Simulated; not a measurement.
Q: Species: Pa3+. Configuration: [Rn] 5f2. Calculated with a radial shooting solver on a logarithmic mesh with Libxc functionals: scalar-relativistic Kohn-Sham, PBE, spin-polarised, spherical densities, finite nucleus; open shells are filled with parallel spins first (spin-orbit coupling, left out, can overturn this in heavy ions); Fermi nuclear charge, rms radius 5.6995 fm. Some entries of the table are withheld. Estimate them.

orbital,occ.,eigenvalue (hartree),<r> (bohr)
1s down,1,-4149.399,0.01388
1s up,1,-4149.399,0.01388
2s up,1,-773.3517,0.05827
2s down,1,-773.3517,0.05827
2p up,3,-645.4626,0.05412
2p down,3,-645.4626,0.05412
3s up,1,-195.1275,0.1503
3s down,1,-195.1217,0.1503
3p up,3,-159.5011,0.1543
3p down,3,-159.4950,0.1543
3d up,5,-127.9569,0.1403
3d down,5,-127.9523,0.1403
4s up,1,-49.95534,0.3260
4s down,1,-49.95145,0.3260
4p up,3,-38.30452,0.3506
4p down,3,-38.30133,0.3506
4d up,5,-26.36422,0.3642
4d down,5,-26.36079,0.3642
4f up,7,-13.64362,0.3622
4f down,7,-13.63804,0.3622
5s up,1,-11.63849,0.6826
5s down,1,-11.61854,0.6820
5p up,3,-8.06746,0.7685
5p down,3,-8.03987,0.7675
5d up,5,(1),0.9074
5d down,5,(2),0.9058
6s up,1,(3),1.501
6s down,1,(4),1.506
6p up,3,-1.64251,1.819
6p down,3,-1.60710,1.829
5f up,2,-0.91027,1.480
5f down,0,-0.86944,1.496

A: 
(1) 5d up eigenvalue (hartree): -4.25675
(2) 5d down eigenvalue (hartree): -4.22006
(3) 6s up eigenvalue (hartree): -2.51119
(4) 6s down eigenvalue (hartree): -2.46795

Run time: the calculation behind this took 0.34 s on one thread (processor not recorded).
